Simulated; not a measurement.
`C[O][ZnH]` + `N=CO` → `O/C=[N]/[ZnH]` + CH₃OH at 700 K and 1 bar (ligand exchange at a Zn–O bond).

Isolated molecules relaxed with PBE0-D4/def2-TZVP; ΔE leaves out vibrations. CCSD(T)/CBS is the MP2 limit (def2-TZVPP, def2-QZVPP) plus CCSD(T) − MP2 in def2-TZVPP, frozen cores. This one scheme is used for every species. Scalar relativity is left out up to krypton. Each species was taken in one conformer, which may not be the lowest.

```csv
species,CCSD(T)/CBS energy (Eh),H − E (kJ/mol),S (J/(mol·K))
`C[O][ZnH]`,-1893.99751,175.3,372.7
`N=CO`,-169.71775,160.4,306.3
`O/C=[N]/[ZnH]`,-1948.09320,165.9,389.2
CH₃OH,-115.61712,170.8,288.5
```

H − E and S are ideal-gas, rigid-rotor, harmonic terms from PBE0-D4/def2-TZVP, for one conformer and one mirror image of each species. 1 Eh = 2625.50 kJ/mol, R = 8.31446 J/(mol·K).

**Question.** By hand: ΔE, ΔH, ΔS and ΔG.

**Answer.** ΔE = (-1948.09320) + (-115.61712) − (-1893.99751) − (-169.71775) = 0.00494 Eh = 13.0 kJ/mol. Δ(H − E) = 165.9 + 170.8 − 175.3 − 160.4 = 1.0, so ΔH = 14.0 kJ/mol. ΔS = 389.2 + 288.5 − 372.7 − 306.3 = -1.3 J/(mol·K). ΔG = 14.0 − 700 × (-1.3)/1000 = 14.9 kJ/mol.

**Question.** By hand: the equilibrium constant, and the temperature at which ΔG would vanish if ΔH and ΔS stayed fixed.

**Answer.** log₁₀ K = −ΔG/(RT ln 10) = -1.1. ΔH and −TΔS have one sign here, so there is no such temperature. One of them is within its doubt of zero, so this could turn.

The number of gas molecules stays the same, so ΔS is small and ΔH decides. A doubt of 5 kJ/mol in ΔE shifts log₁₀ K by 0.4 here. Other conformers and mirror images would add mixing entropy, several J/(mol·K) or more a flexible species. These are equilibria of isolated gas molecules and say nothing of rates. Largest T1 diagnostic: 0.017 (customary marks: 0.02 for closed shells, 0.045 for open ones).

Wall-clock times of runs on species here (6 to 7 atoms): PBE0-D4/def2-TZVPP single point (4 runs), 0.85 to 2 s each; CCSD(T)/def2-TZVPP single point (2 runs), 6.5 to 8 s each; PBE0-D4/def2-TZVP relaxation (4 runs), 6 to 27 s each; PBE0-D4/def2-TZVP vibrational analysis (4 runs), 23 to 69 s each; CCSD(T)/def2-QZVPP single point (2 runs), 87 s to 9.2 min each. They ran on 2 threads of various AMD EPYC, Arm Neoverse and Intel Xeon processors (where recorded). Some hosts were shared, so the times are rough. The program was a development build.
